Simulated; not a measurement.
CH₄BClO, closed shell: at the end structure of a reaction step.

The input file, in.yaml:

```yaml
crystal:
  periodic: [false, false, false]
  atoms:
    - {symbol: B, position_ang: [0.172412, 0.431479, 0.257832]}
    - {symbol: O, position_ang: [-0.297616, -0.947560, 0.901888]}
    - {symbol: C, position_ang: [0.444451, 0.406084, -1.122931]}
    - {symbol: H, position_ang: [-0.662478, -1.497179, 0.194240]}
    - {symbol: Cl, position_ang: [0.158071, 1.612934, 1.579114]}
    - {symbol: H, position_ang: [-0.966292, -0.803716, 1.586934]}
    - {symbol: H, position_ang: [0.775477, 1.286562, -1.659613]}
    - {symbol: H, position_ang: [0.375973, -0.488604, -1.737563]}
basis:
  gaussian: {orbitals: def2-TZVPP}
hamiltonian: {xc: {name: r2SCAN0}, dispersion: d4}
```

Launched with

```bash
dft run in.yaml --threads 2 --pin off --events-out ev --progress --plain --max-ram 4352MiB
```

The run's output:

```
Functional definition: r2SCAN0
  name "r2SCAN0"
  cite "Bursch, Neugebauer, Ehlert & Grimme, J. Chem. Phys. 156, 134105 (2022) doi:10.1063/5.0086040"
  cite "Furness, Kaplan, Ning, Perdew & Sun, J. Phys. Chem. Lett. 11, 8208 (2020) doi:10.1021/acs.jpclett.0c02405"
  cite "Furness, Kaplan, Ning, Perdew & Sun, J. Phys. Chem. Lett. 11, 9248 (2020) doi:10.1021/acs.jpclett.0c03077"
  parent r2scan
  parameter a = 0.25
  parameter k0 = 0.174
  parameter k1 = 0.065
  parameter a1 = 4.9479
  exchange = (1 - a)*r2scan_x(k0 = k0, k1 = k1, a1 = a1) + a*exact_x
  correlation = r2scan_c
1061 factors; their error is unknown
mean field evaluation 1: about -16337.4285 eV, gradient 6.5e1 eV
mean field evaluation 2: about -16331.8301 eV, gradient 7.4e1 eV
mean field evaluation 4: about -16346.5801 eV, gradient 4.5e0 eV
mean field evaluation 8: about -16346.6208 eV, gradient 4.8e-2 eV
mean field evaluation 16: about -16346.6583 eV, gradient 3.7e-5 eV
mean field -16346.65833844 eV, -600.7286137746 hartree, gradient 3.7e-5 eV, S^2 0.000000; 0 other end points of the search recorded, 0 dependent functions left out
reference -16346.65834669 eV, -600.7286140779 hartree; 20, 20 occupied and 171, 171 virtual orbitals, 1061 factors
Total energy: -16346.69693505 eV, -600.7300321739 hartree
```

The lines “mean field evaluation” count trial sets of orbitals through the whole run, from several starts and some on an approximate energy, so they need not fall steadily or lie above the final value.

Hardware: 2 CPU threads of an Arm Neoverse V2, shared host. Wall time about 4.6 s.
